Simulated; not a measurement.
Input (wB97X-V/def2-TZVPD):

Input:
```yaml
crystal:
  periodic: [false, false, false]
  atoms:
    - {symbol: Si, position_ang: [-1.50778772, 0.13774757, 0.35054881]}
    - {symbol: As, position_ang: [0.78599117, -0.10273817, -0.21715900]}
    - {symbol: H, position_ang: [-2.31214413, -0.74463328, -0.52616254]}
    - {symbol: H, position_ang: [-1.95116584, 1.54029198, 0.15906993]}
    - {symbol: H, position_ang: [-1.74116208, -0.24603510, 1.76427665]}
    - {symbol: H, position_ang: [1.17579141, 0.91227013, 0.86137954]}
basis:
  gaussian:
    orbitals: def2-TZVPD
hamiltonian:
  xc: {name: wB97X-V}
total_charge: -1
```

End of the output:

```
integrals: 0.08 GiB planned
913 factors; their error is unknown
integrals: 0.11 GiB planned
285 factors; integrals over basis functions are off by at most 1.5e-5 eV
mean field: 0.69 GiB planned
mean field evaluation 1: about -68777.2867 eV, gradient 1.8e1 eV
mean field evaluation 2: about -68777.8668 eV, gradient 1.2e1 eV
mean field evaluation 4: about -68778.0837 eV, gradient 5.4e-1 eV
mean field evaluation 8: about -68778.2473 eV, gradient 2.6e-1 eV
mean field evaluation 16: about -68778.2474 eV, gradient 2.8e-5 eV
mean field -68778.24740949 eV, -2527.5539727283 hartree, gradient 2.8e-5 eV, S^2 0.000000; 0 other end points of the search recorded, 0 dependent functions left out
reference -68778.24740732 eV, -2527.5539726483 hartree; 26, 26 occupied and 107, 107 virtual orbitals, 913 factors
Total energy: -68778.24740732 eV, -2527.5539726483 hartree
```
